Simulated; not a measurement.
Trial structure: C3H8Si2, drawn as [SiH3][Si]C1CC1.

```xyz
13

Si     2.2720     0.2631    -0.2529
C     -1.3339     0.6239     0.4451
C     -1.3289    -0.4520    -0.6295
C     -0.8875    -0.7885     0.7853
Si     0.9669    -1.0281     1.0340
H      3.6830    -0.0258     0.0433
H      2.0078    -0.0200    -1.6712
H      1.9995     1.6805     0.0266
H     -2.3496     0.8871     0.8087
H     -0.5360     1.3855     0.3232
H     -2.3416    -0.8207    -0.8970
H     -0.5280    -0.3274    -1.3875
H     -1.6235    -1.3777     1.3719
```
Charge 0, spin multiplicity 1.

Task: Describe the outcome of relaxing it with PBE0/def2-TZVP, restricted.

Result: After 8 energy evaluations the energy has fallen by 13.8 kcal/mol and the intended bonds are there. The end point (Cs): saddle of order 2, 92i, 61i cm⁻¹. The lowest imaginary mode moves mainly H8, H7, H6. The symmetry of the start probably held the run here.
Followed downhill from there, the structure relaxes by a further 1.10 kcal/mol and now the bonds are those of the previous point (now against before: sorted bond angles differing by up to 29°; C–C–C–Si torsions 70/132° against 112°). The end point (C1): minimum.

Final geometry:
```xyz
13

Si     2.1358     0.3901    -0.2011
C     -1.3242     0.5104     0.4086
C     -1.2552    -0.5005    -0.6879
C     -0.7931    -0.9364     0.6552
Si     0.7234    -0.4124     1.5695
H      3.2269    -0.6296    -0.2833
H      1.6142     0.5868    -1.5876
H      2.7844     1.6715     0.2029
H     -2.2715     0.7634     0.8657
H     -0.6200     1.3409     0.3533
H     -2.1971    -0.9081    -1.0386
H     -0.5150    -0.3322    -1.4604
H     -1.5084    -1.5285     1.2194
```

Another start of this set ends 25.9 kcal/mol lower at this level (C1C[Si][SiH2]C1; C1). Bonds are judged by distance (1.2 times the sum of covalent radii, 1.32 for bridging hydrogen, 1.5 where pieces are held stiffly; atoms across a flat four-ring of two O, N, S or halogen bridges, and doubly bridged s-block atoms, are not joined).
